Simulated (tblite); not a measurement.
Compound: C4H11BrO2Si2.
Atom-mapped SMILES: `[O:1]=[C:2]([OH:3])[CH2:4][C@H:5]([SiH3:6])[SiH2:7][CH2:8][Br:9]` (hydrogens: H10 on O3; H11, H12 on C4; H13 on C5; H14, H15, H16 on Si6; H17, H18 on Si7; H19, H20 on C8)

Computed with GFN2-xTB (tblite), gas phase: L-BFGS steps from a force-field or distance-geometry start until the largest atomic force falls under 0.01 eV/Å.

Geometry at step 8:
```
atom  x, y, z in Å
O1     -1.5915   -1.1871   -1.3477
C2     -1.8550   -0.4339   -0.4438
O3     -2.8789    0.4279   -0.4887
C4     -1.0898   -0.3676    0.8465
C5      0.2116    0.4496    0.7423
Si6    -0.0514    2.3115    0.4270
Si7     1.4649   -0.1321   -0.5705
C8      1.7492   -2.0151   -0.4957
Br9     2.4286   -2.5049    1.2687
H10    -3.3773    0.3611   -1.3185
H11    -0.8499   -1.4022    1.1204
H12    -1.7406    0.0794    1.6004
H13     0.6773    0.3403    1.7265
H14    -0.9341    2.8823    1.4467
H15     1.2766    2.9304    0.4774
H16    -0.5660    2.4906   -0.9321
H17     1.0304    0.1955   -1.9342
H18     2.7546    0.5152   -0.2740
H19     2.4970   -2.3476   -1.2072
H20     0.8391   -2.5824   -0.6466
```

Question: What forces act on the atoms?

Answer: 
| atom | Fx (eV/Å) | Fy (eV/Å) | Fz (eV/Å) |
| --- | --- | --- | --- |
| O1 | -0.036 | 0.181 | -0.018 |
| C2 | 0.095 | -0.079 | -0.132 |
| O3 | 0.118 | -0.049 | 0.093 |
| C4 | -0.013 | 0.047 | -0.027 |
| C5 | -0.031 | -0.062 | -0.026 |
| Si6 | -0.002 | 0.038 | 0.020 |
| Si7 | -0.006 | -0.029 | -0.057 |
| C8 | 0.013 | 0.026 | 0.074 |
| Br9 | -0.055 | 0.039 | -0.051 |
| H10 | 0.084 | -0.042 | -0.038 |
| H11 | -0.035 | 0.139 | 0.072 |
| H12 | 0.036 | -0.068 | 0.057 |
| H13 | 0.108 | 0.068 | -0.017 |
| H14 | -0.008 | -0.032 | -0.075 |
| H15 | -0.083 | 0.029 | 0.057 |
| H16 | -0.091 | 0.034 | 0.072 |
| H17 | 0.040 | -0.070 | 0.050 |
| H18 | -0.087 | -0.081 | -0.017 |
| H19 | 0.014 | -0.018 | -0.024 |
| H20 | -0.062 | -0.070 | -0.014 |

The largest, 0.19 eV/Å, acts on O1 (C2 within 3 % of it); the rms over all components is 0.064 eV/Å. The forces sum to zero within rounding, as they must for an isolated molecule in no field.

Question: Give the force on O1 in Eh/bohr and in nN.

Answer: 0.185 eV/Å ÷ 51.422 = 0.00361 Eh/bohr, and 0.185 eV/Å × 1.602 = 0.30 nN.

Question: How far is this geometry from the end of the optimisation?

Answer: 0.173 eV above it, and 0.484 Å rms away after alignment. The bonds farthest from their final lengths, with half the difference of the two atoms' forces along the bond (positive lengthens):

```
   bond  now (Å)  final (Å)  force along bond (eV/Å)
  C4–C5    1.540      1.528                    -0.04
  C2–O3    1.339      1.329                     0.00
Si7–H17    1.468      1.458                    -0.06
  C2–C4    1.502      1.493                    +0.02
 Si7–C8    1.906      1.913                    -0.02
Si6–H15    1.466      1.460                    -0.04
```

The angle farthest from its final value is C5–Si7–H17, 112.2° against 119.7°.

Of the 3 listed bonds off by 0.010 Å or more, this force points towards the final length in 2.

The cost below is that of the whole relaxation. On an Intel Xeon at 2.50 GHz with one thread, no GPU, shared host with 64 logical CPUs at a one-minute load of 63, this took 4.0 s wall.
